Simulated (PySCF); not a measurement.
Name the molecule from its bond curve

A diatomic of charge 0 contains At. Its triplet curve at r²SCANh in a double-zeta basis (scalar-relativistic core potentials, PySCF), in eV from the separated fragments:

```
R (Å)  E (eV)
1.816  -0.510
1.901  -1.124
1.985  -1.457
2.049  -1.575
2.112  -1.611
2.175  -1.586
2.260  -1.486
2.365  -1.300
2.492  -1.048
2.661  -0.746
```

The fit gives ωe = 557 cm⁻¹ and the rotational constant Bₑ = 0.2873 cm⁻¹.

**Question.** Which atom is the partner?

**Answer.** The minimum lies at 2.114 Å, so the reduced mass is 16.8576 u Å² cm⁻¹/(Bₑ·Re²) = 13.13 u. With At at 209.99 u the partner weighs about 14.0 u: N. The molecule is AtN.

Spin–orbit coupling is left out, which matters for elements this heavy, above all for dissociation energies. The state is the lowest determinant that a PBE0 search found; another state may lie lower at other levels.
